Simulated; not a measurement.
Nb, configuration [Kr] 4d2.5 5s1 5p1.5 (fractional occupations, a model configuration).

Method: scalar-relativistic Kohn-Sham, SCAN, spin-unpolarised, spherical densities, finite nucleus; meta-GGA in the generalised Kohn-Sham scheme; Fermi nuclear charge, rms radius 4.324 fm; computed with a radial shooting solver on a logarithmic mesh with Libxc functionals.

Energy parts (hartree):
total: -3820.24153
kinetic: 3933.53169
electron-nucleus: -9194.47557
Hartree: 1559.86156
exchange-correlation: -119.15922

Orbitals (lengths in bohr, moments of r in powers of bohr):
orbital,occ.,eigenvalue (hartree),<r^4>,<r>
1s,2,-692.9709,8.004e-06,0.03610
2s,2,-97.61046,0.001492,0.1579
2p,6,-87.06997,0.001073,0.1377
3s,2,-16.68002,0.07788,0.4420
3p,6,-13.19796,0.08722,0.4451
3d,10,-7.53823,0.1003,0.4329
4s,2,-2.43319,3.443,1.155
4p,6,-1.51753,5.709,1.287
4d,2.5,-0.26423,44.38,1.929
5s,1,-0.23172,291.4,3.456
5p,1.5,-0.09454,849.3,4.446

The highest occupied level is 5p at -2.573 eV. The electron density at the nucleus is 8.402e+04 e/bohr^3 (large components only).

Cost: the run behind this took 0.08 s (wall time) on one thread (processor not recorded).
